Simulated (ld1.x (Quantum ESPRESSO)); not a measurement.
**radium (Ra): excitation energies, all-electron against TM**

* Element: Ra
* Generator: ld1.x (Quantum ESPRESSO) 7.5
* Type: norm-conserving Troullier–Martins (Kleinman–Bylander form)
* Functional: PBE
* Relativity: scalar-relativistic
* Frozen core: [Xe] 4f14 5d10
* Valence charge: 10
* Reference configuration: 6s2 6p6 6d0 7s1 7p0 (charge +1)
* Partial waves: 6s (bound): rc 2.40 bohr; 6p (bound): rc 2.90 bohr; 6d (bound, empty): rc 4.20 bohr
* Local potential: all-electron potential smoothed inside 4.20 bohr (lloc = -1)
* Core correction: a·sin(br)/r model core, default radius (core density twice the valence density)

Occupied shells without a wave of their own: 7s. They enter only through the test configuration that unscreens the potential, and ld1.x also counts them in the model core charge.

Energies are relative to the spin-unpolarised reference configuration 6s2 6p6 6d0 7s1 7p0; without spin polarisation the order of configurations can differ from experiment.

ld1.x takes every shell without a wave as core, so the model core holds the 7s electrons as well and exchange and correlation see them twice. This cancels in the reference configuration, but the file is broken for other ones, and its errors say nothing about a proper core correction.

```json
{"valence configuration": "6s2 6p6 6d0 7s2 7p0", "charge": "0", "ΔE all-electron (eV)": "-5.445", "error AE − PS (meV)": "-1306"}
{"valence configuration": "6s2 6p6 6d0 7s0 7p0", "charge": "+2", "ΔE all-electron (eV)": "10.147", "error AE − PS (meV)": "+2105"}
{"valence configuration": "6s2 6p6 6d0 7s1.5 7p0", "charge": "+0.5", "ΔE all-electron (eV)": "-3.276", "error AE − PS (meV)": "-740"}
{"valence configuration": "6s2 6p6 6d0.5 7s1.5 7p0", "charge": "0", "ΔE all-electron (eV)": "-4.458", "error AE − PS (meV)": "-637"}
{"valence configuration": "6s2 6p6 6d1 7s0 7p0", "charge": "+1", "ΔE all-electron (eV)": "1.634", "error AE − PS (meV)": "+1495"}
{"valence configuration": "6s2 6p6 6d0 7s1 7p1", "charge": "0", "ΔE all-electron (eV)": "-3.104", "error AE − PS (meV)": "-360"}
{"valence configuration": "6s1 6p6 6d0 7s2 7p0", "charge": "+1", "ΔE all-electron (eV)": "34.507", "error AE − PS (meV)": "-2747"}
```

Levels in the configuration 6s2 6p6 6d0 7s0 7p0:

```json
{"level": "6s", "all-electron (eV)": "-47.244", "pseudo (eV)": "-46.143"}
{"level": "6p", "all-electron (eV)": "-28.659", "pseudo (eV)": "-27.659"}
```

These tests converged, but a pseudo level misses the all-electron one widely, so the file describes the atom poorly there or has found another state: 6s2 6p6 6d0 7s0 7p0: empty 7s by 2.5 eV; 6s2 6p6 6d0 7s1.5 7p0: 7s by 1.3 eV; 6s2 6p6 6d0.5 7s1.5 7p0: 7s by 1.1 eV; 6s2 6p6 6d0 7s1 7p1: 7s by 1.3 eV; 6s1 6p6 6d0 7s2 7p0: 7s by 1.9 eV.

The potential misses its own reference levels by up to 1.7 eV, so it is not fit for use.

Run time: the run behind this took 2.3 s (wall time) on one thread (processor not recorded).
